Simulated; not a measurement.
One elementary step

Start structure (C$_{2}$H$_{7}$GaS, closed shell), relaxed at PBE0-D4/def2-TZVP:

Ga1  (-0.165, 0.030, -0.304)
C2  (1.334, -1.049, 0.370)
S3  (-0.781, -0.214, -2.420)
H4  (0.144, -1.142, -2.712)
C5  (-1.206, 1.341, 0.721)
H6  (1.004, -1.664, 1.211)
H7  (1.746, -1.703, -0.399)
H8  (2.130, -0.396, 0.737)
H9  (-2.017, 1.764, 0.127)
H10  (-0.558, 2.156, 1.056)
H11  (-1.631, 0.876, 1.614)
(Å)

The step: C₂H₇GaS ([CH3][Ga]([CH3])[SH]) → CH₃GaS ([CH3][Ga][S]) + CH₄; bonds formed: C2–H4; bonds broken: Ga1–C2, S3–H4. Basis: def2-TZVPP and def2-QZVPP; cores frozen in the correlated methods. Filled d shells of the heavier atoms are correlated. The def2 sets are not built for correlating such inner shells, so the correlated values are less sure here. Extrapolation: Hartree–Fock as exp(−7.88 √X), correlation as X^−2.97. Energies below are by CCSD(T) at an estimated basis limit (MP2 extrapolated from triple and quadruple zeta, plus CCSD(T) − MP2 in triple zeta).

Q: What are the electronic barrier and the energy of the step, from the start structure to the end structure? (An estimate is asked for; the value comes from the calculation.)

A: The calculation gives: Barrier 209.0 kJ/mol; step energy 41.1 kJ/mol (uphill); reverse barrier, their difference, 167.9 kJ/mol. Barrier and step energy count from the start structure, the reverse barrier from the end structure.

The saddle point: One imaginary mode of 1490i cm⁻¹.
| pair | start (Å) | saddle (Å) | end (Å) |
| --- | --- | --- | --- |
| C2–H4 | 3.30 | 1.44 | 1.09 |
| Ga1–C2 | 1.96 | 2.20 | 3.55 |
| S3–H4 | 1.34 | 1.74 | 3.45 |

Zero-point energy (harmonic, PBE0-D4): ZPE is 212.1 kJ/mol at the start and 205.5 kJ/mol at the saddle, so the barrier goes from 209.0 to 202.4 kJ/mol.

No T1 diagnostic of these runs exceeds 0.016. The start structure is not quite a true minimum (one mode of 27i cm⁻¹).

Labels in which every atom is bracketed show which atoms are joined, not bond orders.

For scale, one of the runs: CCSD(T)/def2-TZVPP, 250 basis functions, launched by `dft run in.yaml --threads 8 --pin off --events-out ev --progress --plain --max-ram 19148MiB`. Time: 100 s of wall clock on 8 CPU threads of an Arm Neoverse V1; the host was shared. Peak host memory: 5.2 GiB.
